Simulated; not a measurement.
Two members of one family (Same ligands, another metal), computed with an electronic-structure code in the gas phase; def2 core potentials for Au, no spin–orbit coupling. The two geometries come from different levels. A negative affinity means that the extra electron isn't bound at that geometry and level; within about 0.2 eV of zero the sign isn't settled. Binding counts from free atoms in the multiplicity of their measured ground term, without zero-point energy. Names give formal oxidation states. A dash marks a value that wasn't run or was left out as unsound. The structures are stationary points that may keep the symmetry of their start. Remarks come from the PBE and PBE0 runs and from stability tests at other levels; not every state was tested. A HOMO above zero means that the electron is unbound at that level and held by the basis, or that self-interaction error raises the level; the energy of removing that electron tells which. HOMO above LUMO (over both spins in singlets and doublets, within one spin in higher multiplets; at PBE or PBE0), or a gap under 0.15 eV within one spin, warns that the state may not be the lowest or that an electron is smeared out.

First: Au(CO)Me (singlet, charge 0, PBE0-D4/def2-SVP geometry).

```xyz
7

Au    0.113   -0.377   -0.474
C     0.468   -1.583   -1.981
O     0.671   -2.281   -2.850
C    -0.259    0.879    1.099
H    -0.664    1.841    0.748
H     0.662    1.086    1.667
H    -0.992    0.435    1.792
```

```tsv
level	HOMO (eV)	LUMO (eV)	gap (eV)	vertical EA (eV)	binding per atom (eV)
PBE-D4/def2-SVP	-6.36	-2.75	3.60	–	4.23
PBE-D4/def2-TZVPD	-6.45	-2.86	3.59	-0.04	4.22
r2SCAN-D4/def2-TZVPD	-6.63	-2.67	3.96	-0.02	4.11
B97M-V/def2-TZVP	-6.38	-2.58	3.79	–	4.04
PBE0-D4/def2-TZVP	-7.41	-1.88	5.53	–	4.07
```

Metal–donor distances: 2 × C 1.96 to 2.05 Å. Remarks: HOMO above zero (-1 doublet), gap within one spin near zero at PBE or PBE0 (-1 doublet).

Second: Cu(CO)Me (singlet, charge 0, PBE-D4/def2-SVP geometry).

Cartesian coordinates in Å:
```
Cu -0.088 -0.556 -0.167
C -0.310 -2.306 -0.621
O -0.434 -3.416 -0.888
C 0.168 1.278 0.338
H 0.458 1.370 1.408
H -0.760 1.873 0.194
H 0.967 1.758 -0.265
```

Q: What does the change do? Estimate second minus first.

A: 
```json
{"level": "PBE-D4/def2-SVP", "Δ HOMO (eV)": "0.93", "Δ LUMO (eV)": "-0.29", "Δ gap (eV)": "-1.22", "Δ vertical EA (eV)": "–", "Δ binding per atom (eV)": "0.05"}
{"level": "PBE-D4/def2-TZVPD", "Δ HOMO (eV)": "0.75", "Δ LUMO (eV)": "-0.40", "Δ gap (eV)": "-1.15", "Δ vertical EA (eV)": "0.26", "Δ binding per atom (eV)": "-0.03"}
{"level": "r2SCAN-D4/def2-TZVPD", "Δ HOMO (eV)": "0.83", "Δ LUMO (eV)": "-0.42", "Δ gap (eV)": "-1.25", "Δ vertical EA (eV)": "0.27", "Δ binding per atom (eV)": "-0.04"}
{"level": "B97M-V/def2-TZVP", "Δ HOMO (eV)": "0.65", "Δ LUMO (eV)": "-0.39", "Δ gap (eV)": "-1.04", "Δ vertical EA (eV)": "–", "Δ binding per atom (eV)": "-0.01"}
{"level": "PBE0-D4/def2-TZVP", "Δ HOMO (eV)": "0.80", "Δ LUMO (eV)": "-0.37", "Δ gap (eV)": "-1.17", "Δ vertical EA (eV)": "–", "Δ binding per atom (eV)": "-0.07"}
```

Metal–donor distances: 2 × C 1.82 to 1.92 Å. Remarks: HOMO above zero (-1 doublet).

Wall-clock times with 7 atoms in the input: PBE-D4/def2-SVP single point (2 runs), 0.6 to 0.75 s each; PBE0-D4/def2-TZVP single point (6 runs), 1.1 to 32 s each; B97M-V/def2-TZVP single point (2 runs), 4.2 to 4.8 s each; PBE-D4/def2-SVP relaxation, 4.9 s; PBE-D4/def2-TZVPD single point (4 runs), 1.5 to 24 s each; PBE0-D4/def2-SVP relaxation, 14 s; r2SCAN-D4/def2-TZVPD single point (4 runs), 2.6 to 72 s each. They ran on 4 threads of Arm Neoverse V1 or Arm Neoverse V2. Launch command: `dft run in.yaml --threads 4 --pin off --events-out ev --progress --plain --max-ram 3916MiB`. This isn't a like-for-like benchmark. The hosts were shared, and the program was a development build.
